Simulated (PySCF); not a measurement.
CH₆ClFSi₂, SMILES F[SiH2]C[SiH2]Cl. Heavy atoms are numbered as in [SiH2:1]([F:2])[CH2:3][SiH2:4][Cl:5]. Hydrogens are named by the atom that carries them.

Coordinates come from a PBE0-D3(BJ)/def2-SVP optimisation. The structure was generated by enumeration, and PubChem lists no compound with its InChIKey, so it may never have been made. One conformer was computed; it need not be the lowest.

Level of theory: PySCF with B3LYP/def2-TZVP.

ESP charges are fitted to the potential on shells at 1.4 to 2.0 van der Waals radii. Atomic charges (e), one atom of each kind:

```json
[
 {"atom": "Si1 (SiH2)", "Löwdin": "0.20", "IAO": "1.13", "Mulliken": "0.55", "meta-Löwdin": "0.97", "ESP fit": "0.62"},
 {"atom": "F2", "Löwdin": "-0.03", "IAO": "-0.55", "Mulliken": "(withheld)", "meta-Löwdin": "-0.51", "ESP fit": "-0.31"},
 {"atom": "C3 (CH2)", "Löwdin": "-0.52", "IAO": "-0.89", "Mulliken": "(withheld)", "meta-Löwdin": "-0.72", "ESP fit": "-0.46"},
 {"atom": "Si4 (SiH2)", "Löwdin": "-0.01", "IAO": "0.87", "Mulliken": "0.40", "meta-Löwdin": "0.73", "ESP fit": "0.28"},
 {"atom": "Cl5", "Löwdin": "0.20", "IAO": "-0.33", "Mulliken": "(withheld)", "meta-Löwdin": "-0.31", "ESP fit": "-0.17"},
 {"atom": "H on Si1", "Löwdin": "-0.04", "IAO": "-0.15", "Mulliken": "-0.05", "meta-Löwdin": "-0.11", "ESP fit": "-0.10"},
 {"atom": "H on C3", "Löwdin": "0.16", "IAO": "0.17", "Mulliken": "0.13", "meta-Löwdin": "0.15", "ESP fit": "0.17"},
 {"atom": "H on Si4", "Löwdin": "-0.04", "IAO": "-0.14", "Mulliken": "(withheld)", "meta-Löwdin": "-0.10", "ESP fit": "-0.04"}
]
```

Task: Complete the blanks. (Estimate from the structure and the level; the computed values follow.)

Result: 
- F2, Mulliken: -0.34
- C3 (CH2), Mulliken: -0.42
- Cl5, Mulliken: -0.26
- H on Si4, Mulliken: -0.04

Computed Mayer and Wiberg (Löwdin basis) orders of the bonds:
| bond | Mayer | Wiberg |
|---|---|---|
| Si1–F2 | 1.04 | 1.68 |
| Si1–C3 | 0.96 | 1.18 |
| C3–Si4 | 0.98 | 1.22 |
| Si4–Cl5 | 1.11 | 1.77 |
